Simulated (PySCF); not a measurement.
CH₃O, charge -1, singlet, geometry from GFN2-xTB (a state made from the parent by changing its charge) (in this run its highest filled SCF level lies above zero, so its values depend strongly on the basis, on diffuse functions most of all), atoms displaced at random by about 0.08 Å a coordinate; PySCF with PBE/def2-SVP, gradient by finite differences.

The PySCF input:
```python
from pyscf import gto, scf, dft

mol = gto.M(
    atom='''
C    -0.60849633    0.03414493   -0.04211417
O     0.64743893   -0.13939483    0.01090249
H    -1.04881716   -0.21611888    1.10858839
H    -0.82982397    1.10295438   -0.32473641
H    -1.08116120   -0.74090402   -0.57785912
''',
    basis='def2-svp',
    charge=-1,
    verbose=4,
)

mf = dft.RKS(mol)
mf.xc = 'pbe'
mf.conv_tol = 1e-11
mf.kernel()
scan, done = mf.as_scanner(), []
scan.scf_summary = {}
def energy(d):
    c = mol.atom_coords()
    c[4, 1] += d
    e = scan(mol.set_geom_(c, unit='Bohr', inplace=False))
    done.append(scan.converged)
    return e
h = 1e-3
fd = (energy(h) - energy(-h)) / (2 * h)
print('dE/dx =', fd)
```

It wrote (shortened):

```
PySCF version 2.14.0

[INPUT] verbose = 4
[INPUT] num. atoms = 5
[INPUT] num. electrons = 18
[INPUT] charge = -1
[INPUT] spin (= nelec alpha-beta = 2S) = 0
[INPUT] symmetry False subgroup None
[INPUT] Mole.unit = angstrom
[INPUT] Symbol           X                Y                Z      unit          X                Y                Z       unit  Magmom
[...]
nuclear repulsion = 35.6779118478756
number of shells = 21
number of NR pGTOs = 69
number of NR cGTOs = 43
basis = def2-svp
ecp = {}

******** <class 'pyscf.dft.rks.RKS'> ********
method = RKS
initial guess = minao
damping factor = 0
level_shift factor = 0
DIIS = <class 'pyscf.scf.diis.CDIIS'>
diis_start_cycle = 1
diis_space = 8
diis_damp = 0
SCF conv_tol = 1e-11
SCF conv_tol_grad = None
SCF max_cycles = 50
direct_scf = True
direct_scf_tol = 1e-13
XC library pyscf.dft.libxc version 7.1.2
    S. Lehtola, C. Steigemann, M. J. T. Oliveira, and M. A. L. Marques,  SoftwareX 7, 1–5 (2018)
XC functionals = pbe
    J. P. Perdew, K. Burke, and M. Ernzerhof,  Phys. Rev. Lett. 77, 3865 (1996)
    J. P. Perdew, K. Burke, and M. Ernzerhof,  Phys. Rev. Lett. 78, 1396 (1997)
    J. P. Perdew, K. Burke, and M. Ernzerhof,  Phys. Rev. Lett. 77, 3865 (1996)
    J. P. Perdew, K. Burke, and M. Ernzerhof,  Phys. Rev. Lett. 78, 1396 (1997)
radial grids:
    Treutler-Ahlrichs [JCP 102, 346 (1995); DOI:10.1063/1.469408] (M4) radial grids

becke partition: Becke, JCP 88, 2547 (1988); DOI:10.1063/1.454033
pruning grids: <function nwchem_prune>
grids dens level: 3
symmetrized grids: False
atomic radii adjust function: <function treutler_atomic_radii_adjust>
small_rho_cutoff = 0
Set gradient conv threshold to 3.16228e-06
Initial guess from minao.
tot grids = 57624
init E= -114.897854888096
[...]
cycle= 1 E= -114.560807449093  delta_E= 0.337  |g|= 1.08  |ddm|= 2.14
[...]
cycle= 2 E= -110.650478411467  delta_E= 3.91  |g|= 3.12  |ddm|= 28.2
[...]
cycle= 3 E= -114.767942594193  delta_E= -4.12  |g|= 0.466  |ddm|= 28.1
[...]
cycle= 4 E= -114.784850451143  delta_E= -0.0169  |g|= 0.37  |ddm|= 0.623
[...]
cycle= 5 E= -114.822630506744  delta_E= -0.0378  |g|= 0.0457  |ddm|= 0.774
[...]
cycle= 6 E= -114.823354992856  delta_E= -0.000724  |g|= 0.00754  |ddm|= 0.147
[...]
cycle= 7 E= -114.823376260668  delta_E= -2.13e-05  |g|= 0.00167  |ddm|= 0.0288
[...]
cycle= 8 E= -114.82337710273  delta_E= -8.42e-07  |g|= 0.000483  |ddm|= 0.00463
[...]
cycle= 9 E= -114.823377163849  delta_E= -6.11e-08  |g|= 8.13e-05  |ddm|= 0.00116
[...]
cycle= 10 E= -114.823377165523  delta_E= -1.67e-09  |g|= 1.26e-05  |ddm|= 0.000206
[...]
cycle= 11 E= -114.823377165564  delta_E= -4.12e-11  |g|= 1.8e-06  |ddm|= 2.91e-05
[...]
cycle= 12 E= -114.823377165565  delta_E= -4.55e-13  |g|= 1.84e-07  |ddm|= 4.9e-06
[...]
Extra cycle  E= -114.823377165565  delta_E= 2.84e-14  |g|= 3.59e-07  |ddm|= 1.27e-06
converged SCF energy = -114.823377165565
Create scanner for <class 'pyscf.dft.rks.RKS'>

WARN: Mole.unit (angstrom) is changed to Bohr

New geometry
   1 C     -0.608496330000   0.034144930000  -0.042114170000 AA   -1.149891411503   0.064524566242  -0.079584247263 Bohr
   2 O      0.647438930000  -0.139394830000   0.010902490000 AA    1.223482260081  -0.263418051880   0.020602720176 Bohr
   3 H     -1.048817160000  -0.216118880000   1.108588390000 AA   -1.981977187144  -0.408405493548   2.094928441973 Bohr
   4 H     -0.829823970000   1.102954380000  -0.324736410000 AA   -1.568140034899   2.084281706089  -0.613662877574 Bohr
   5 H     -1.081161200000  -0.740374842789  -0.577859120000 AA   -2.043098564506  -1.399105682389  -1.091995475382 Bohr

******** <class 'pyscf.scf.hf.RKS_Scanner'> ********
method = RKS_Scanner
initial guess = minao
damping factor = 0
level_shift factor = 0
DIIS = <class 'pyscf.scf.diis.CDIIS'>
diis_start_cycle = 1
diis_space = 8
diis_damp = 0
SCF conv_tol = 1e-11
SCF conv_tol_grad = None
SCF max_cycles = 50
direct_scf = True
direct_scf_tol = 1e-13
XC library pyscf.dft.libxc version 7.1.2
[...]
    J. P. Perdew, K. Burke, and M. Ernzerhof,  Phys. Rev. Lett. 77, 3865 (1996)
    J. P. Perdew, K. Burke, and M. Ernzerhof,  Phys. Rev. Lett. 78, 1396 (1997)
    J. P. Perdew, K. Burke, and M. Ernzerhof,  Phys. Rev. Lett. 77, 3865 (1996)
    J. P. Perdew, K. Burke, and M. Ernzerhof,  Phys. Rev. Lett. 78, 1396 (1997)
radial grids:
    Treutler-Ahlrichs [JCP 102, 346 (1995); DOI:10.1063/1.469408] (M4) radial grids

becke partition: Becke, JCP 88, 2547 (1988); DOI:10.1063/1.454033
pruning grids: <function nwchem_prune>
grids dens level: 3
symmetrized grids: False
atomic radii adjust function: <function treutler_atomic_radii_adjust>
small_rho_cutoff = 0
Set gradient conv threshold to 3.16228e-06
tot grids = 57624
init E= -114.823396509836
[...]
cycle= 1 E= -114.823345244867  delta_E= 5.13e-05  |g|= 0.000174  |ddm|= 0.000993
[...]
cycle= 2 E= -114.823345241584  delta_E= 3.28e-09  |g|= 0.000225  |ddm|= 0.000785
[...]
cycle= 3 E= -114.823345254056  delta_E= -1.25e-08  |g|= 5.61e-05  |ddm|= 0.00028
[...]
cycle= 4 E= -114.823345254637  delta_E= -5.81e-10  |g|= 2.2e-05  |ddm|= 0.000127
[...]
cycle= 5 E= -114.82334525475  delta_E= -1.14e-10  |g|= 2.78e-06  |ddm|= 5.34e-05
[...]
cycle= 6 E= -114.823345254752  delta_E= -1.96e-12  |g|= 2.93e-07  |ddm|= 5.25e-06
[...]
Extra cycle  E= -114.823345254753  delta_E= -3.41e-13  |g|= 6.26e-07  |ddm|= 1.97e-06
converged SCF energy = -114.823345254753

WARN: Mole.unit (angstrom) is changed to Bohr

New geometry
   1 C     -0.608496330000   0.034144930000  -0.042114170000 AA   -1.149891411503   0.064524566242  -0.079584247263 Bohr
   2 O      0.647438930000  -0.139394830000   0.010902490000 AA    1.223482260081  -0.263418051880   0.020602720176 Bohr
   3 H     -1.048817160000  -0.216118880000   1.108588390000 AA   -1.981977187144  -0.408405493548   2.094928441973 Bohr
   4 H     -0.829823970000   1.102954380000  -0.324736410000 AA   -1.568140034899   2.084281706089  -0.613662877574 Bohr
   5 H     -1.081161200000  -0.741433197211  -0.577859120000 AA   -2.043098564506  -1.401105682389  -1.091995475382 Bohr

******** <class 'pyscf.scf.hf.RKS_Scanner'> ********
method = RKS_Scanner
initial guess = minao
damping factor = 0
level_shift factor = 0
DIIS = <class 'pyscf.scf.diis.CDIIS'>
diis_start_cycle = 1
diis_space = 8
diis_damp = 0
SCF conv_tol = 1e-11
SCF conv_tol_grad = None
SCF max_cycles = 50
direct_scf = True
direct_scf_tol = 1e-13
XC library pyscf.dft.libxc version 7.1.2
    S. Lehtola, C. Steigemann, M. J. T. Oliveira, and M. A. L. Marques,  SoftwareX 7, 1–5 (2018)
XC functionals = pbe
    J. P. Perdew, K. Burke, and M. Ernzerhof,  Phys. Rev. Lett. 77, 3865 (1996)
    J. P. Perdew, K. Burke, and M. Ernzerhof,  Phys. Rev. Lett. 78, 1396 (1997)
    J. P. Perdew, K. Burke, and M. Ernzerhof,  Phys. Rev. Lett. 77, 3865 (1996)
    J. P. Perdew, K. Burke, and M. Ernzerhof,  Phys. Rev. Lett. 78, 1396 (1997)
radial grids:
    Treutler-Ahlrichs [JCP 102, 346 (1995); DOI:10.1063/1.469408] (M4) radial grids

becke partition: Becke, JCP 88, 2547 (1988); DOI:10.1063/1.454033
pruning grids: <function nwchem_prune>
grids dens level: 3
symmetrized grids: False
atomic radii adjust function: <function treutler_atomic_radii_adjust>
small_rho_cutoff = 0
Set gradient conv threshold to 3.16228e-06
tot grids = 57624
init E= -114.823306541458
[...]
cycle= 1 E= -114.823408818776  delta_E= -0.000102  |g|= 0.000349  |ddm|= 0.00199
[...]
cycle= 2 E= -114.823408805476  delta_E= 1.33e-08  |g|= 0.000452  |ddm|= 0.00157
[...]
cycle= 3 E= -114.823408855641  delta_E= -5.02e-08  |g|= 0.000113  |ddm|= 0.000562
[...]
cycle= 4 E= -114.823408857986  delta_E= -2.35e-09  |g|= 4.43e-05  |ddm|= 0.000256
[...]
cycle= 5 E= -114.823408858448  delta_E= -4.61e-10  |g|= 5.55e-06  |ddm|= 0.000107
[...]
cycle= 6 E= -114.823408858455  delta_E= -7.73e-12  |g|= 5.88e-07  |ddm|= 1.05e-05
[...]
Extra cycle  E= -114.823408858454  delta_E= 7.39e-13  |g|= 1.26e-06  |ddm|= 3.96e-06
converged SCF energy = -114.823408858454
dE/dx = 0.031801850902013484
```
